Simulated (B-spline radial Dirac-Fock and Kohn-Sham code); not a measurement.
## Th: input and output of one calculation

ΔSCF core binding energies without Breit or QED terms, calculated with a radial atomic solver. Keys: rel is the Hamiltonian (dirac, or spin-free x2c and nr, where L3 and M5 stand for the whole 2p and 3d shells), method is hf or an exchange,correlation pair (spin-unpolarised, also for the hole states), nuc the nuclear model, radius_factor scales its radius, rmax is the box in bohr, h the logarithmic mesh step, order the B-spline order, points the quadrature points per cell, c_factor scales the speed of light, and damp, ndamp, maxit and tol steer the iteration. The run stops when the commutator error falls below 10·tol·max(1, Z/10), or the numerical noise floor, and the energy has settled to about 1e-8 Ha; the virial ratio is −V/T.

Input (task.json):

```json
{"items": [{"Z": 90, "q": 0, "cfg": [[1, 0, 2], [2, 0, 2], [2, 1, 6], [3, 0, 2], [3, 1, 6], [3, 2, 10], [4, 0, 2], [4, 1, 6], [4, 2, 10], [4, 3, 14], [5, 0, 2], [5, 1, 6], [5, 2, 10], [6, 0, 2], [6, 1, 6], [6, 2, 2], [7, 0, 2]], "A": 232, "rrms": 5.7848, "do": "settings", "holes": ["K", "L3", "M5"],
  "settings": [{"rel": "dirac", "method": "hf", "nuc": "fermi", "radius_factor": 1.0, "rmax": 45.0, "h": 0.3, "order": 8, "points": 10, "c_factor": 0.8, "maxit": 60, "damp": 0.5, "ndamp": 3, "tol": 1e-08}]}]}
```

Command: `python xray2_run.py task.json out`

Ground-state iterations:

```
iter   energy (Ha)        error
   1   -28418.10107185  7.03e+00
   2   -28425.07431380  5.18e-01
   3   -28426.64061549  1.52e-01
   4   -28426.70794604  6.04e-02
   5   -28426.71385072  1.15e-02
   6   -28426.71492119  3.27e-03
   7   -28426.71499215  2.20e-04
   8   -28426.71499305  8.56e-05
   9   -28426.71499324  1.51e-05
  10   -28426.71499325  6.94e-07
```

The ground state converged in 10 iterations, with total energy -28426.71499 Ha, virial ratio 1.68441 and highest orbital energy -4.39 eV. ΔSCF binding energies: K (1s) 122821.7 eV, L3 (2p3/2) 16387.8 eV, M5 (3d5/2) 3274.1 eV.
